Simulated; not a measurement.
Values are calculated unless marked as measured or tabulated.
Removal energies from the tennessine ion Ts33+, [Xe] 4f14 5d10 5f(5/2: 6, 7/2: 0), by Delta-SCF beside the eigenvalue of the level emptied. Level of theory: Dirac Kohn-Sham, PBE, spin-unpolarised, spherical densities, finite nucleus; Fermi nuclear charge, rms radius of each element as measured or else 0.836 A^(1/3) + 0.57 fm (a radial shooting solver on a logarithmic mesh with Libxc functionals). Sub-shells are occupied by j as written (lower j first in brackets).

| removed from | final configuration | Delta-SCF (eV) | -eigenvalue (eV) |
|---|---|---|---|
| 5f5/2 | [Xe] 4f14 5d10 5f(5/2: 5, 7/2: 0) | 1002.0 | 981.28 |
| 5d5/2 | [Xe] 4f14 5d(3/2: 4, 5/2: 5) 5f(5/2: 6, 7/2: 0) | 1223.4 | 1202.0 |
| 5d3/2 | [Xe] 4f14 5d(3/2: 3, 5/2: 6) 5f(5/2: 6, 7/2: 0) | 1270.3 | 1248.2 |
| 5p3/2 | [Kr] 4d10 4f14 5s2 5p(1/2: 2, 3/2: 3) 5d10 5f(5/2: 6, 7/2: 0) | 1450.4 | 1427.8 |

Timing: 5 timed runs behind this needed 0.19 to 0.22 s of wall time each (median 0.2 s), on one thread (processor not recorded).
